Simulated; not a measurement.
One composition, many first guesses: Cl2H4O2Si2. Multiplicity 1 throughout.

Method: PBE0-D3(BJ)/def2-TZVP, restricted as run.

|  | start | first stationary point | final structure | point group | ΔE (kcal/mol) |
|---|---|---|---|---|---|
| A | O[SiH](O)[SiH](Cl)Cl | minimum | same bonds | C1 | 31.9 |
| B | O[Si@H](Cl)O[SiH2]Cl | minimum | same bonds | C1 | 0.0 |
| C | O[Si@H](Cl)[Si@H](O)Cl | minimum | same bonds | C1 | 32.2 |
| D | O[Si](O)(Cl)[SiH2]Cl | minimum | same bonds | C1 | 28.4 |
| E | O[Si](Cl)(Cl)O[SiH3] | very flat minimum | same bonds | C1 | 2.8 |
| F | O[SiH2]O[SiH](Cl)Cl | minimum | same bonds | C1 | 2.5 |
| G | O[SiH2][Si](O)(Cl)Cl | minimum | same bonds | C1 | 33.0 |

ΔE is the electronic energy of the final structure above the lowest one found. Bonds are judged by distance (1.2 times the sum of covalent radii, 1.32 for bridging hydrogen, 1.5 where pieces are held stiffly; atoms across a flat four-ring of two O, N, S or halogen bridges, and doubly bridged s-block atoms, are not joined). A few starts can't show that the lowest structure is among them. Each isomer stands in the conformation that its start led to.
